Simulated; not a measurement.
`Cl[BH][ZnH]` + CH₃NH₂ → `CNBCl` + `[ZnH2]` at 600 K and 1 bar (cleavage of the B–Zn bond).

Program: an electronic-structure code. Geometries: PBE0-D4/def2-TZVP. ΔE: electronic, gas phase. CBS: MP2 limit from def2 TZ/QZ plus the TZ coupled-cluster correction, frozen cores. Scalar relativity is left out up to krypton. Each species was taken in one conformer, which may not be the lowest.

```
      species  CCSD(T)/CBS energy (Eh)  H − E (kJ/mol)  S (J/(mol·K))
`Cl[BH][ZnH]`              -2264.14522            88.3          351.9
       CH₃NH₂                -95.75281           199.3          283.8
      `CNBCl`               -580.41629           229.9          371.0
     `[ZnH2]`              -1779.54550            52.6          230.0
```

H − E and S are ideal-gas, rigid-rotor, harmonic terms from PBE0-D4/def2-TZVP, for one conformer and one mirror image of each species. 1 Eh = 2625.50 kJ/mol, R = 8.31446 J/(mol·K).

Question: By hand: ΔE, ΔH, ΔS and ΔG.

Answer: ΔE = (-580.41629) + (-1779.54550) − (-2264.14522) − (-95.75281) = -0.06376 Eh = -167.4 kJ/mol. Δ(H − E) = 229.9 + 52.6 − 88.3 − 199.3 = -5.1, so ΔH = -172.5 kJ/mol. ΔS = 371.0 + 230.0 − 351.9 − 283.8 = -34.7 J/(mol·K). ΔG = -172.5 − 600 × (-34.7)/1000 = -151.7 kJ/mol.

Question: By hand: the equilibrium constant, and the temperature at which ΔG would vanish if ΔH and ΔS stayed fixed.

Answer: log₁₀ K = −ΔG/(RT ln 10) = 13.2. ΔG = 0 at ΔH/ΔS = 4971 K, far beyond where these terms or the molecules hold.

ΔH outweighs TΔS. A doubt of 5 kJ/mol in ΔE shifts log₁₀ K by 0.4 here. Other conformers and mirror images would add mixing entropy, several J/(mol·K) or more a flexible species. These are equilibria of isolated gas molecules and say nothing of rates. Largest T1 diagnostic: 0.016 (customary marks: 0.02 for closed shells, 0.045 for open ones).

Wall-clock times of runs on species here (3 to 9 atoms): PBE0-D4/def2-TZVP relaxation (4 runs), 3.4 to 27 s each; PBE0-D4/def2-TZVP vibrational analysis (4 runs), 9 s to 2 min each. They ran on 2 threads of Arm Neoverse V1 (where recorded). Some hosts were shared, and the program was a development build.
